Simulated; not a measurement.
# Molecular dynamics of BClF₂H₂O

The input (input.yaml):

```yaml
crystal:
  periodic: [false, false, false]
  atoms:
    - { symbol: B, position_ang: [0.001653, 0.140054, 0.126488] }
    - { symbol: O, position_ang: [0.010936, -0.090596, 1.604052] }
    - { symbol: H, position_ang: [-0.872345, -0.397566, 1.895033] }
    - { symbol: F, position_ang: [1.146069, -0.146173, -0.491055] }
    - { symbol: F, position_ang: [-1.170836, -0.111528, -0.473986] }
    - { symbol: Cl, position_ang: [0.074838, 2.307411, 0.5948] }
    - { symbol: H, position_ang: [0.049885, 1.183098, 1.639167] }
basis:
  gaussian: { orbitals: def2-SVP }
hamiltonian:
  xc: pbe
  dispersion: d4
md:
  timestep: 0.5
  n_steps: 200
  ensemble: nve
  temperature: 100.0
  initial_velocities: maxwell_boltzmann
  seed: 9605
```

Launched with:

```bash
$ dft run input.yaml --threads 2 --pin off --max-ram 3072MiB --backend cpu --events-out ev --progress --plain --runs-dir out
```

It starts at the highest image of a converged band, a first-order saddle point between two minima.

Output, in part (step lines, the closing report, with atoms numbered from 0):

```
md step     0: t =     0.00 fs  T =   100.0 K  F+E_penalty+E_count = -20692.94055050 eV  E_kin = 0.064630 eV  conserved = -20692.87592050 eV  (25 SCF iters)
md step     1: t =     0.50 fs  T =    97.9 K  F+E_penalty+E_count = -20692.93918087 eV  E_kin = 0.063297 eV  conserved = -20692.87588353 eV  (30 SCF iters)
md step     2: t =     1.00 fs  T =    92.6 K  F+E_penalty+E_count = -20692.93562376 eV  E_kin = 0.059820 eV  conserved = -20692.87580414 eV  (29 SCF iters)
md step     3: t =     1.50 fs  T =    85.7 K  F+E_penalty+E_count = -20692.93110045 eV  E_kin = 0.055383 eV  conserved = -20692.87571729 eV  (30 SCF iters)
md step     4: t =     2.00 fs  T =    79.4 K  F+E_penalty+E_count = -20692.92696435 eV  E_kin = 0.051309 eV  conserved = -20692.87565534 eV  (30 SCF iters)
md step     5: t =     2.50 fs  T =    75.1 K  F+E_penalty+E_count = -20692.92418714 eV  E_kin = 0.048549 eV  conserved = -20692.87563858 eV  (29 SCF iters)
md step     6: t =     3.00 fs  T =    73.3 K  F+E_penalty+E_count = -20692.92303406 eV  E_kin = 0.047363 eV  conserved = -20692.87567084 eV  (30 SCF iters)
md step     7: t =     3.50 fs  T =    73.1 K  F+E_penalty+E_count = -20692.92300318 eV  E_kin = 0.047265 eV  conserved = -20692.87573868 eV  (30 SCF iters)
[... lines left out ...]
Total energy: -20693.38101834 eV, -760.4677259464 hartree
Atom 0 at    -0.043755    -0.484454     0.210874 Å, force    -1.036632     0.276245     0.294655 eV/Å
Atom 1 at     0.005794    -0.870700     1.504775 Å, force    -1.182250    -0.650128     0.634836 eV/Å
Atom 2 at    -0.878145    -1.162031     1.850021 Å, force     0.744053     0.424544    -0.261593 eV/Å
Atom 3 at     1.101907    -0.303434    -0.376469 Å, force     1.218155     0.279636    -0.969288 eV/Å
Atom 4 at    -1.179506    -0.257190    -0.481756 Å, force     0.274363    -0.257401     0.305930 eV/Å
Atom 5 at     0.089673     2.980117     0.565637 Å, force    -0.140624    -0.042713    -0.089301 eV/Å
Atom 6 at     1.098260     3.077935     1.367318 Å, force     0.122936    -0.030183     0.084760 eV/Å
Dipole moment:    -0.085445    -0.044225     0.420369 e Å
```

The steps, from the saved trajectory:

```csv
time (fs),T (K),potential energy less start (eV),conserved less start (meV/atom)
0,100,0.000,0.00
3,73,0.018,0.04
6,53,0.031,0.03
9,56,0.028,0.01
12,41,0.039,0.03
15,27,0.047,0.03
18,33,0.043,0.01
21,44,0.036,0.04
24,70,0.019,0.03
27,105,-0.003,0.01
30,144,-0.028,0.04
33,221,-0.078,0.04
36,320,-0.142,0.00
39,386,-0.184,0.03
42,467,-0.237,0.03
45,559,-0.297,0.00
48,618,-0.335,0.02
51,656,-0.359,0.04
54,702,-0.389,0.00
57,736,-0.411,0.03
60,776,-0.437,0.03
63,811,-0.459,0.01
66,840,-0.478,0.02
69,857,-0.489,0.04
72,878,-0.503,0.00
75,859,-0.490,0.03
78,856,-0.488,0.04
81,870,-0.498,0.01
84,874,-0.500,0.01
87,849,-0.484,0.05
90,850,-0.485,0.02
93,843,-0.480,0.01
96,814,-0.461,0.04
99,791,-0.446,0.03
```

All steps were run. The conserved energy stayed within 0.05 meV per atom of its start (net change 0.044 meV per atom), so the integration is sound. The kinetic energy rose, since the run started high on the potential surface and went downhill. It ends in pieces (BF2HO + ClH), so much of that is their flight and rotation, not heat. A run of 0.1 ps of so small a system gives no equilibrium averages. The orbitals stay closed-shell, which can raise the energy where a bond breaks towards radicals; this wasn't checked here.

Between its relaxed ends the band would form B1–Cl6, O2–H7 and break Cl6–H7. These pairs go: B1–Cl6 2.22 → 3.49 Å, O2–H7 1.27 → 4.10 Å, Cl6–H7 1.53 → 1.29 Å. In the last frame they stand as before the step (other bonds may differ from the relaxed reactants and products). It ends as BF2HO + ClH. Pairs count as bonded within 1.25 times the sum of covalent radii (0.12 Å more for H–H).

Last frame:

```xyz
7
Properties=species:S:1:pos:R:3
B -0.044 -0.484 0.211
O 0.006 -0.871 1.505
H -0.878 -1.162 1.850
F 1.102 -0.303 -0.377
F -1.179 -0.257 -0.482
Cl 0.090 2.980 0.566
H 1.098 3.078 1.367
```

Run time: 3.3 min on 2 threads of Arm Neoverse V2, with other jobs on the host, peak memory 0.11 GiB.
